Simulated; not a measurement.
Program: an electronic-structure code.

input.yaml

```yaml
crystal:
  periodic: [false, false, false]
  atoms:
    - { symbol: H, position_ang: [-0.302375, -0.463374, -0.066827] }
    - { symbol: Sb, position_ang: [-2.19411, 1.719648, -1.138659] }
    - { symbol: Ge, position_ang: [0.876469, -1.217078, 0.582866] }
    - { symbol: H, position_ang: [-1.451527, 2.425726, 0.253294] }
    - { symbol: H, position_ang: [-0.725927, 1.935209, -2.024765] }
    - { symbol: H, position_ang: [0.699849, -1.216852, 2.112961] }
    - { symbol: H, position_ang: [2.196902, -0.515261, 0.215166] }
    - { symbol: H, position_ang: [0.900618, -2.667918, 0.065964] }
magnetization:
  spin_polarized: true
  initial_magnetization: 1
basis:
  gaussian: { orbitals: def2-SVP }
hamiltonian:
  xc: b3lyp
  dispersion: d4
neb:
  order_check: false
  images: 9
  f_tol: 0.05
  max_iterations: 8
  max_displacement: 0.02
  optimiser: lbfgs
  final_atoms:
    - { symbol: H, position_ang: [-0.302375, -0.463374, -0.066827] }
    - { symbol: Sb, position_ang: [-2.19411, 1.719648, -1.138659] }
    - { symbol: Ge, position_ang: [0.876469, -1.217078, 0.582866] }
    - { symbol: H, position_ang: [-1.451527, 2.425726, 0.253294] }
    - { symbol: H, position_ang: [-0.725927, 1.935209, -2.024765] }
    - { symbol: H, position_ang: [0.699849, -1.216852, 2.112961] }
    - { symbol: H, position_ang: [2.196902, -0.515261, 0.215166] }
    - { symbol: H, position_ang: [0.900618, -2.667918, 0.065964] }
  initial_path: idpp
```

Launched with:

```bash
$ dft run input.yaml --threads 2 --pin off --max-ram 3072MiB --backend cpu --events-out ev --progress --plain --runs-dir out
```

Question: Does this input run?

Answer: The input was rejected before any iteration.

```
Error: invalid value for `neb.final_atoms`: is identical to crystal.atoms — the two endpoints must differ for a path to exist
```

The B3LYP-D4/def2-SVP path search behind this (8 atoms in its input) lasted 0.03 s of wall time on 2 threads of Intel Xeon Platinum 8488C (Sapphire Rapids). The host was shared with other jobs. The program was a development build.
